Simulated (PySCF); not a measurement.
## How methods differ on the ionisation energy of Bk⁵⁹⁺

Bk⁵⁹⁺ [Kr] 4d2 [4d3/2^2, M_J = 2] → Bk⁶⁰⁺ [Kr] 4d1 [4d3/2^1, M_J = 3/2], as a difference of total energies. All numbers are calculated (PySCF 2.14, the two-component X2C-1e Hamiltonian, in an even-tempered Gaussian basis (16 s from 10 bohr⁻², ratio 2.8; 14 p from 13 bohr⁻², ratio 2.8; 9 d from 13 bohr⁻², ratio 2.8; 3 f from 48 bohr⁻², ratio 3)). Correlated levels: [Ar] 3d10 frozen; the 90 highest virtual spinors dropped. "Screened" scales the spin-orbit matrix elements by Boettger's factors to mimic the two-electron term; Breit and QED terms are absent.

```tsv
method	ionisation energy (eV)
GHF (spin-free)	3752.2
GMP2 (spin-free)	3751.9
GHF (screened spin-orbit)	3796.3
GMP2 (screened spin-orbit)	3796.3
```

Breit and QED terms and the two-electron picture change are absent.

The spin-free rows relax to the high-spin LS determinant and lack the spin-orbit shift.

The labels give the starting determinants; with spin-orbit coupling the two ends relaxed to ⟨J²⟩ = 6.00, ⟨L²⟩ = 10.25, ⟨S²⟩ = 1.74 and ⟨J²⟩ = 3.75, ⟨L²⟩ = 6.29, ⟨S²⟩ = 1.04.

For comparison: 3797 ± 7 eV (theoretical estimate listed by NIST; NIST Atomic Spectra Database, ionization energies).
